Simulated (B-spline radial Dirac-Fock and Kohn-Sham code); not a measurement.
5d5/2 photoionisation of Cm³⁺ near threshold

System: curium as Cm³⁺ in the configuration [Rn] 5f7. The computed 5d5/2 threshold is 152.7 eV; without correlation, outer thresholds are uncertain by 1 to 2 eV. With an open shell the threshold is an average over the terms of the final ion.

Input file task.json (cfg lists n, l and occupation; rrms is the nuclear radius in fm):

```json
{"items": [{
  "Z": 96,
  "q": 3,
  "cfg": [[1, 0, 2], [2, 0, 2], [2, 1, 6], [3, 0, 2], [3, 1, 6], [3, 2, 10], [4, 0, 2], [4, 1, 6], [4, 2, 10], [4, 3, 14], [5, 0, 2], [5, 1, 6], [5, 2, 10], [5, 3, 7], [6, 0, 2], [6, 1, 6]],
  "A": 247,
  "rrms": 5.8153,
  "do": ["binding", "quiet", "photo", "scan"],
  "hv": [32.7, 70.4, 80, 312.0, 400, 1790.0, 2000, 4920.0, 8047.8, 9251.7, 40000, 62100.0, 97400.0, 100000, 110000.0, 200000]
}]}
```

Launch: `python xray_run.py task.json out`

The computed values come from a B-spline atomic structure program: the independent-particle Dirac-Slater model, thresholds from Dirac-Fock. Interchannel coupling and autoionising resonances are not included, so magnitudes near threshold are approximate.

```
kinetic energy (eV)  σ (Mb)      β
                1.5    1.70   0.17
                2.3    1.67   0.30
                3.7    1.63   0.47
                5.7    1.56   0.67
                9.0    1.45   0.92
               14.0    1.27   1.21
               21.9    1.03   1.50
               34.2   0.734   1.74
               53.5   0.450   1.72
               83.7   0.248   1.05
              130.9   0.165  -0.28
              204.6   0.156  -0.64
              319.9   0.160  -0.08
```

The cross section has a minimum of 0.16 Mb near 164 eV kinetic energy, a Cooper minimum, where a dipole matrix element changes sign; it needs a radial node in the bound orbital. It is largest at the lowest energy, 1.70 Mb. β ranges from -0.64 (at 163.6 eV) to 1.78.
